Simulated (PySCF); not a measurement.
AcH: one state, many levels of theory

State: singlet, about 0.1 electrons in the 5f shell (Mulliken). Set-up: basis Ac ANO-RCC-VDZP, H ANO-RCC-VDZP; spin-free X2C with a Gaussian nucleus; PySCF 2.14. De refers to Ac (6d1 7s2) + H in their high-spin ground configurations, without counterpoise correction. A positive dipole means Ac(−)H(+). Levels whose curve was spin-contaminated or gave no clean fit are not listed.

```
      Level  Re (Å)  ωe (cm⁻¹)  De (eV)  μ (D)  CPU s a point (SCF and correlation, without the integrals)
        RHF   2.204       1344      n/a  -2.40                                                        0.49
    RHF-MP2   2.156       1369      n/a    n/a                                                        0.64
RHF-SCS-MP2   2.164       1363      n/a    n/a                                                         n/a
   RHF-CCSD   2.172       1344     2.93    n/a                                                         n/a
RHF-CCSD(T)   2.171       1340     2.93    n/a                                                         4.9
      HSE06   2.154       1376     2.80  -2.51                                                          89
```

The bond length runs from 2.154 Å (HSE06) to 2.204 Å (RHF). De spans 2.80 eV (HSE06, range-separated hybrid) to 2.93 eV (RHF-CCSD, coupled cluster).

Correlated steps freeze 34 core orbitals. Correlated levels converge slowly with the basis: in double zeta they bind strong bonds too weakly, by up to about 1 eV, and carry superposition errors of some tenths. Spin–orbit coupling is left out, which matters for elements this heavy, above all for dissociation energies. Where the molecule has an RHF reference, its open-shell atoms are computed with UHF.

The whole job (state search and all levels along the bond) took about 22 min on 2 threads of Intel Xeon Platinum 8375C @ 2.90GHz (shared host), peak memory 2.2 GiB.
